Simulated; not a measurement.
The O8–H9 bond of CH7BO (SMILES BC.O) is stretched (multiplicity 1, the rest rigid).
Geometry at rest (charge 0, multiplicity 1):
| atom | x (Å) | y (Å) | z (Å) |
|---|---|---|---|
| B | 0.6723 | -0.2446 | -0.2317 |
| H | 1.3179 | -0.9794 | 0.4684 |
| H | 1.3260 | 0.5245 | -0.8949 |
| C | -0.6425 | -0.8307 | -0.9008 |
| H | -1.2709 | -0.0731 | -1.3842 |
| H | -1.2691 | -1.3956 | -0.2049 |
| H | -0.3490 | -1.5258 | -1.6952 |
| O | 0.0480 | 0.8538 | 1.0272 |
| H | -0.4528 | 1.5601 | 0.5970 |
| H | 0.8072 | 1.2659 | 1.4600 |

Frozen-core correlation.

Run with Gaussian orbitals. Each number belongs to the level named beside it.

Energies above the point at 0.967 Å (the B3LYP-D3(BJ) bond length), FIC-MRCISD+Q on CASSCF(4,3)/cc-pVDZ (kcal/mol): 7.33 at 0.870 Å; 4.37 at 1.064 Å; 114.40 at 3.094 Å.

### Question
Take the last value as the depth D of a Morse curve D(1 − e^(−a(R − R₀)))², fit a and R₀ to the two near points, and test it at 1.305 and 1.692 Å.

### Answer

With D = 114.4, both near points (counted from the curve's value at 0.967 Å) are met by a = 2.29 Å⁻¹ and R₀ = 0.969 Å, so k = 2Da² = 1198 kcal/(mol Å²). The curve then gives 33.0 and 74.8 kcal/mol; the level itself gives 33.8 and 80.4, so Morse is off by -0.9 and -5.6.

Doubts at one or more of the structures used: active orbitals that take no part (FIC-MRCISD+Q on CASSCF(4,3)/cc-pVDZ).
